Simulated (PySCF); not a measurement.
Method: PBE-D3(BJ)/def2-TZVP // PBE0-D3(BJ)/def2-TZVP (PySCF).

```python
import json, numpy as np
from pyscf import gto, dft
from fastk import lowrank_exchange
atoms = """
Si     2.136425    -0.031844     0.207115
Ga    -0.072021    -0.783583    -0.427151
Si    -2.102076     0.437362     0.055041
H      2.893622     0.367261    -1.014831
H      2.905986    -1.120289     0.874132
H      2.107419     1.139647     1.125146
H     -0.190846    -2.132776    -1.235967
H     -2.617767     1.045486    -1.206169
H     -1.893754     1.537994     1.035538
H     -3.166988    -0.459258     0.587148
"""
def scf(charge, spin, dm0=None):
    mol = gto.M(atom=atoms, basis='def2-tzvp', ecp={}, charge=charge, spin=spin, verbose=4, max_memory=5040)
    mf = dft.KS(mol, xc='pbe').density_fit(auxbasis="def2-universal-jkfit")
    mf.disp = 'd3bj'
    mf.grids.level = 3
    mf.conv_tol = 1e-8
    mf.max_cycle = 60
    mf.kernel(dm0)
    if not mf.converged:
        mf = mf.newton().run(mf.mo_coeff, mf.mo_occ).undo_soscf()
    return mf
mf = scf(0, 0)
lowrank_exchange(mf)  # same exchange matrices as the stock routine, built faster for response steps
e, occ = np.ravel(mf.mo_energy), np.ravel(mf.mo_occ)
ev = 27.211386245988
occupied, empty = np.sort(e[occ > 0]) * ev, np.sort(e[occ == 0]) * ev
print("highest occupied levels (eV):", np.round(occupied[-6:], 3))
print("lowest empty levels (eV):", np.round(empty[:6], 3))
res = dict(converged=bool(mf.converged), energy=mf.e_tot, dispersion=float(mf.get_dispersion()) if mf.do_disp() else 0.0, nlc=bool(mf.do_nlc()), nao=mf.mol.nao, cycles=mf.cycles,
           occupied=occupied[-8:].tolist(), empty=empty[:8].tolist(), dipole=mf.dip_moment().tolist(), s2=float(mf.spin_square()[0]),
           mulliken=mf.mulliken_pop(verbose=3)[1].tolist(), meta_lowdin=mf.mulliken_meta(verbose=3)[1].tolist())
mf.grids = dft.gen_grid.Grids(mf.mol).set(level=1).build()  # coarser grid for the response steps
for singlet, n in ((True, 6), (False, 3)):
    td = mf.TDA(); td.singlet = singlet; td.nstates = n; td.conv_tol = 1e-4; td.kernel(); td.analyze(verbose=3)
    res["singlets" if singlet else "triplets"] = dict(e=(td.e * ev).tolist(), converged=np.ravel(td.converged).tolist(), f=td.oscillator_strength().tolist() if singlet else None)
dm = mf.make_rdm1()
res["vertical"] = []
for charge, spin in [(1, 1)]:
    ion = scf(charge, spin, np.array([dm / 2, dm / 2]) if dm.ndim == 2 else dm.sum(0))
    res["vertical"].append(dict(charge=charge, spin=spin, energy=ion.e_tot, converged=bool(ion.converged), s2=float(ion.spin_square()[0]), homo=float(np.ravel(ion.mo_energy)[np.ravel(ion.mo_occ) > 0].max() * ev)))
json.dump(res, open("result.json", "w"))
```

Output (fastk is a local helper that only speeds up exchange builds; the second block of atomic charges is the meta-Löwdin one):

```
nuclear repulsion = 300.979859162778
number of shells = 70
number of NR pGTOs = 282
number of NR cGTOs = 164
basis = def2-tzvp
ecp = {}

******** <class 'pyscf.df.df_jk.DFRKS'> ********
method = DFRKS
initial guess = minao
damping factor = 0
level_shift factor = 0
DIIS = <class 'pyscf.scf.diis.CDIIS'>
diis_start_cycle = 1
diis_space = 8
diis_damp = 0
SCF conv_tol = 1e-08
SCF conv_tol_grad = None
SCF max_cycles = 60
direct_scf = False
XC library pyscf.dft.libxc version 7.1.2
    S. Lehtola, C. Steigemann, M. J. T. Oliveira, and M. A. L. Marques,  SoftwareX 7, 1–5 (2018)
XC functionals = pbe
    J. P. Perdew, K. Burke, and M. Ernzerhof,  Phys. Rev. Lett. 77, 3865 (1996)
    J. P. Perdew, K. Burke, and M. Ernzerhof,  Phys. Rev. Lett. 78, 1396 (1997)
    J. P. Perdew, K. Burke, and M. Ernzerhof,  Phys. Rev. Lett. 77, 3865 (1996)
    J. P. Perdew, K. Burke, and M. Ernzerhof,  Phys. Rev. Lett. 78, 1396 (1997)
radial grids:
    Treutler-Ahlrichs [JCP 102, 346 (1995); DOI:10.1063/1.469408] (M4) radial grids

becke partition: Becke, JCP 88, 2547 (1988); DOI:10.1063/1.454033
grids dens level: 3
symmetrized grids: False
small_rho_cutoff = 0
Initial guess from minao.
tot grids = 127920
Calc dispersion correction with DFTD3.
Parameters: xc=pbe, version=d3bj, atm=False
init E= -2506.69383832019
  HOMO = -0.257626918301799  LUMO = -0.12187274672918  gap/eV = 3.69406
cycle= 1 E= -2507.34946586582  delta_E= -0.656  |g|= 1.02  |ddm|= 2.33
  HOMO = -0.242776767298336  LUMO = -0.148221434857524  gap/eV = 2.57298
cycle= 2 E= -2507.212503005  delta_E= 0.137  |g|= 1.59  |ddm|= 1.19
  HOMO = -0.22138730371074  LUMO = -0.108323568982602  gap/eV = 3.07662
cycle= 3 E= -2507.43824031261  delta_E= -0.226  |g|= 0.0578  |ddm|= 0.82
  HOMO = -0.233728368633646  LUMO = -0.120409778905135  gap/eV = 3.08356
cycle= 4 E= -2507.43890490022  delta_E= -0.000665  |g|= 0.02  |ddm|= 0.0836
  HOMO = -0.230829458776102  LUMO = -0.116764530348181  gap/eV = 3.10386
cycle= 5 E= -2507.43906986776  delta_E= -0.000165  |g|= 0.00675  |ddm|= 0.0326
  HOMO = -0.231314305706205  LUMO = -0.117476404428919  gap/eV = 3.09769
cycle= 6 E= -2507.43908976042  delta_E= -1.99e-05  |g|= 0.000482  |ddm|= 0.00758
  HOMO = -0.231252154373744  LUMO = -0.117440186377877  gap/eV = 3.09698
cycle= 7 E= -2507.43908982374  delta_E= -6.33e-08  |g|= 0.00021  |ddm|= 0.000751
  HOMO = -0.231249140501719  LUMO = -0.117432760538936  gap/eV = 3.09710
cycle= 8 E= -2507.43908984144  delta_E= -1.77e-08  |g|= 5.22e-05  |ddm|= 0.000253
  HOMO = -0.231248382019373  LUMO = -0.117432682181903  gap/eV = 3.09708
cycle= 9 E= -2507.4390898424  delta_E= -9.64e-10  |g|= 6.47e-06  |ddm|= 5.69e-05
  HOMO = -0.231248521902918  LUMO = -0.117432842898067  gap/eV = 3.09708
Extra cycle  E= -2507.43908984241  delta_E= -3.18e-12  |g|= 6.32e-06  |ddm|= 1.39e-05
converged SCF energy = -2507.43908984241
highest occupied levels (eV): [-8.548 -8.536 -8.46  -8.391 -6.895 -6.293]
lowest empty levels (eV): [-3.196 -0.786 -0.29  -0.232  0.436  0.438]
Calc dispersion correction with DFTD3.
Parameters: xc=pbe, version=d3bj, atm=False
Dipole moment(X, Y, Z, Debye): -0.01402, -0.09827,  0.01038
 ** Mulliken atomic charges  **
charge of    0Si =     -0.05996
charge of    1Ga =      0.23769
charge of    2Si =     -0.05976
charge of    3H =     -0.01053
charge of    4H =     -0.01021
charge of    5H =     -0.01133
charge of    6H =     -0.05390
charge of    7H =     -0.01056
charge of    8H =     -0.01123
charge of    9H =     -0.01022
 ** Mulliken atomic charges  **
charge of    0Si =      0.13921
charge of    1Ga =      0.10156
charge of    2Si =      0.13923
charge of    3H =     -0.05192
charge of    4H =     -0.05378
charge of    5H =     -0.06142
charge of    6H =     -0.04581
charge of    7H =     -0.05165
charge of    8H =     -0.06119
charge of    9H =     -0.05422
tot grids = 37544

******** <class 'pyscf.tdscf.rks.TDA'> for <class 'pyscf.df.df_jk.DFRKS'> ********
nstates = 6 singlet
deg_eia_thresh = 1.000e-03
wfnsym = None
conv_tol = 0.0001
eigh lindep = 1e-12
eigh level_shift = 0
eigh max_cycle = 100

Excitation energies (eV)
[3.3674241  3.89115674 5.24698695 5.43486765 5.44357733 5.60566572]

** Singlet excitation energies and oscillator strengths **
Excited State   1:      3.36742 eV    368.19 nm  f=0.0000
Excited State   2:      3.89116 eV    318.63 nm  f=0.0019
Excited State   3:      5.24699 eV    236.30 nm  f=0.0000
Excited State   4:      5.43487 eV    228.13 nm  f=0.0047
Excited State   5:      5.44358 eV    227.76 nm  f=0.0054
Excited State   6:      5.60567 eV    221.18 nm  f=0.0022

******** <class 'pyscf.tdscf.rks.TDA'> for <class 'pyscf.df.df_jk.DFRKS'> ********
nstates = 3 triplet
deg_eia_thresh = 1.000e-03
wfnsym = None
conv_tol = 0.0001
eigh lindep = 1e-12
eigh level_shift = 0
eigh max_cycle = 100

Excitation energies (eV)
[2.79206375 3.41572133 5.11447417]

** Triplet excitation energies and oscillator strengths **
Excited State   1:      2.79206 eV    444.06 nm  f=0.0000
Excited State   2:      3.41572 eV    362.98 nm  f=0.0000
Excited State   3:      5.11447 eV    242.42 nm  f=0.0000

nuclear repulsion = 300.979859162778
number of shells = 70
number of NR pGTOs = 282
number of NR cGTOs = 164
basis = def2-tzvp
ecp = {}

******** <class 'pyscf.df.df_jk.DFUKS'> ********
method = DFUKS
initial guess = minao
damping factor = 0
level_shift factor = 0
DIIS = <class 'pyscf.scf.diis.CDIIS'>
diis_start_cycle = 1
diis_space = 8
diis_damp = 0
SCF conv_tol = 1e-08
SCF conv_tol_grad = None
SCF max_cycles = 60
direct_scf = False
number electrons alpha = 33  beta = 32
XC library pyscf.dft.libxc version 7.1.2
    S. Lehtola, C. Steigemann, M. J. T. Oliveira, and M. A. L. Marques,  SoftwareX 7, 1–5 (2018)
XC functionals = pbe
    J. P. Perdew, K. Burke, and M. Ernzerhof,  Phys. Rev. Lett. 77, 3865 (1996)
    J. P. Perdew, K. Burke, and M. Ernzerhof,  Phys. Rev. Lett. 78, 1396 (1997)
    J. P. Perdew, K. Burke, and M. Ernzerhof,  Phys. Rev. Lett. 77, 3865 (1996)
    J. P. Perdew, K. Burke, and M. Ernzerhof,  Phys. Rev. Lett. 78, 1396 (1997)
radial grids:
    Treutler-Ahlrichs [JCP 102, 346 (1995); DOI:10.1063/1.469408] (M4) radial grids

becke partition: Becke, JCP 88, 2547 (1988); DOI:10.1063/1.454033
grids dens level: 3
symmetrized grids: False
small_rho_cutoff = 0
tot grids = 127920
Calc dispersion correction with DFTD3.
Parameters: xc=pbe, version=d3bj, atm=False
init E= -2507.43908984241
  alpha nocc = 33  HOMO = -0.231248711325463  LUMO = -0.117432868931489
  beta  nocc = 32  HOMO = -0.253397435505711  LUMO = -0.231248711325462

WARN: HOMO -0.231248711325463 >= LUMO -0.231248711325462

cycle= 1 E= -2507.084795139  delta_E= 0.354  |g|= 0.163  |ddm|= 0.517
  alpha nocc = 33  HOMO = -0.483663927139139  LUMO = -0.349311358389725

WARN: beta  nocc = 32  HOMO -0.476934078521897 >= LUMO -0.476086848168339

WARN: HOMO -0.476934078521897 >= LUMO -0.476086848168339

cycle= 2 E= -2507.07404199041  delta_E= 0.0108  |g|= 0.234  |ddm|= 0.529
  alpha nocc = 33  HOMO = -0.456559727969452  LUMO = -0.310620561346539
  beta  nocc = 32  HOMO = -0.449183338834517  LUMO = -0.434256605428917
  HOMO = -0.449183338835  LUMO = -0.434256605429  gap/eV = 0.40618
cycle= 3 E= -2507.11048811881  delta_E= -0.0364  |g|= 0.0471  |ddm|= 0.248
  alpha nocc = 33  HOMO = -0.452113722499763  LUMO = -0.306634658328901
  beta  nocc = 32  HOMO = -0.444903233097271  LUMO = -0.425741082312555
  HOMO = -0.444903233097  LUMO = -0.425741082313  gap/eV = 0.52143
cycle= 4 E= -2507.11112078787  delta_E= -0.000633  |g|= 0.0187  |ddm|= 0.0515
  alpha nocc = 33  HOMO = -0.450370648043145  LUMO = -0.305715227751282
  beta  nocc = 32  HOMO = -0.44329785342539  LUMO = -0.424285898328456
  HOMO = -0.443297853425  LUMO = -0.424285898328  gap/eV = 0.51734
cycle= 5 E= -2507.11112191574  delta_E= -1.13e-06  |g|= 0.0122  |ddm|= 0.0427
  alpha nocc = 33  HOMO = -0.450249904383121  LUMO = -0.305547935813774
  beta  nocc = 32  HOMO = -0.44306396241655  LUMO = -0.424083998905052
  HOMO = -0.443063962417  LUMO = -0.424083998905  gap/eV = 0.51647
cycle= 6 E= -2507.11125647704  delta_E= -0.000135  |g|= 0.00562  |ddm|= 0.0337
  alpha nocc = 33  HOMO = -0.450243948970204  LUMO = -0.305546996692918
  beta  nocc = 32  HOMO = -0.443083565832611  LUMO = -0.423949190964871
  HOMO = -0.443083565833  LUMO = -0.423949190965  gap/eV = 0.52067
cycle= 7 E= -2507.11128642159  delta_E= -2.99e-05  |g|= 0.00142  |ddm|= 0.0115
  alpha nocc = 33  HOMO = -0.450379939553929  LUMO = -0.305713171203585
  beta  nocc = 32  HOMO = -0.443261040877555  LUMO = -0.423960061025145
  HOMO = -0.443261040878  LUMO = -0.423960061025  gap/eV = 0.52521
cycle= 8 E= -2507.11128816195  delta_E= -1.74e-06  |g|= 0.00019  |ddm|= 0.00183
  alpha nocc = 33  HOMO = -0.450378876594458  LUMO = -0.305721593439619
  beta  nocc = 32  HOMO = -0.443286878798098  LUMO = -0.42394715578412
  HOMO = -0.443286878798  LUMO = -0.423947155784  gap/eV = 0.52626
cycle= 9 E= -2507.11128819204  delta_E= -3.01e-08  |g|= 5.06e-05  |ddm|= 0.000359
  alpha nocc = 33  HOMO = -0.450371158969779  LUMO = -0.305723034749665
  beta  nocc = 32  HOMO = -0.443285416330397  LUMO = -0.423949162918332
  HOMO = -0.44328541633  LUMO = -0.423949162918  gap/eV = 0.52617
cycle= 10 E= -2507.11128819392  delta_E= -1.88e-09  |g|= 2.85e-05  |ddm|= 0.000101
  alpha nocc = 33  HOMO = -0.450377594080518  LUMO = -0.305727648281408
  beta  nocc = 32  HOMO = -0.443293517072187  LUMO = -0.423949773166438
  HOMO = -0.443293517072  LUMO = -0.423949773166  gap/eV = 0.52637
Extra cycle  E= -2507.11128819346  delta_E= 4.54e-10  |g|= 3.82e-05  |ddm|= 7.78e-05
converged SCF energy = -2507.11128819346  <S^2> = 0.75383629  2S+1 = 2.0038326
```

Cost: roughly 90 core-seconds.
